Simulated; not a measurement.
Program: an electronic-structure code. Geometries: PBE0-D4/def2-TZVP. ΔE: electronic, gas phase. CCSD(T)/CBS adds triple-zeta CCSD(T) − MP2 to the extrapolated MP2 energy (def2 sets, frozen cores). Functionals use def2-TZVPP. B3LYP here is the variant with VWN-RPA as its local correlation; programs differ in this. HSE06 is defined as in plane-wave codes. For Br outer-core shells are correlated without core-valence functions, which leaves a few kJ/mol of doubt a bond. Scalar relativity is left out up to krypton. One conformer a species, not always the lowest.

Reaction (ligand exchange at the Si–C bond): `OCC[SiH2]Cl` + HBr → `Cl[SiH2]Br` + `CCO`

`OCC[SiH2]Cl`:

```xyz
12

O     1.213    1.669    1.268
C     0.924    0.734    0.250
C    -0.470    0.140    0.368
Si   -0.949   -1.008   -1.022
Cl    0.320   -2.634   -1.048
H     1.209    1.209    2.111
H     1.674   -0.067    0.230
H     1.020    1.287   -0.688
H    -1.211    0.949    0.397
H    -0.570   -0.416    1.308
H    -0.833   -0.341   -2.342
H    -2.327   -1.522   -0.834
```

HBr:

```xyz
2

Br   -0.696    0.005   -0.140
H     0.696   -0.005    0.140
```

`Cl[SiH2]Br`:

Cartesian coordinates in Å:
```
Cl 1.675 0.093 -1.051
Si -0.014 -0.143 0.070
Br -1.239 1.691 0.012
H 0.383 -0.392 1.470
H -0.806 -1.249 -0.501
```

`CCO`:

```xyz
9

C    -0.262   -0.023   -0.874
C     0.416   -0.273    0.455
O     0.285    0.812    1.351
H    -0.098   -0.861   -1.557
H     0.126    0.885   -1.340
H    -1.343    0.093   -0.748
H     1.491   -0.405    0.312
H     0.035   -1.200    0.907
H    -0.651    0.970    1.496
```

Is it downhill or uphill in electronic energy at CCSD(T)/CBS, and by how much? (An estimate is asked.)

The calculation gave: Downhill: ΔE = -94.0 kJ/mol.

What do these levels give: PBE0-D4, HSE06-D4, revPBE, B3LYP, r2SCAN0, HF/def2-QZVPP? (Best estimate.)

The calculation gave: PBE0-D4 -92.7, HSE06-D4 -93.1, revPBE -97.0, B3LYP -97.6, r2SCAN0 -97.4, HF/def2-QZVPP -105.3 kJ/mol.

Largest T1 diagnostic among the species: 0.010.

In def2-TZVPP, CCSD(T) changes the Hartree–Fock value by +16.6 kJ/mol (the triples alone add +1.6 kJ/mol) and MP2 changes it by +11.7 kJ/mol. At CCSD(T), def2-SVP lies +9.9 kJ/mol from the extrapolated value and def2-TZVPP +5.3 kJ/mol.

Wall times of runs on species here (2 to 12 atoms): CCSD(T)/def2-SVP single point (4 runs), 0.45 to 11 s each on 2 to 4 threads; PBE0-D4/def2-TZVPP single point (4 runs), 0.5 to 3.6 s each on 2 to 4 threads; CCSD(T)/def2-QZVPP single point, 6.5 s on 2 threads; PBE0-D4/def2-TZVP relaxation (4 runs), 2.5 to 22 s each on 2 to 4 threads; CCSD(T)/def2-TZVPP single point (4 runs), 0.89 s to 3.7 min each on 2 to 4 threads; PBE0-D4/def2-TZVP vibrational analysis (4 runs), 3.5 s to 3.6 min each on 2 to 4 threads. They ran on AMD EPYC 7R13 or Arm Neoverse V1 (where recorded). Some hosts were shared, and the program was a development build.
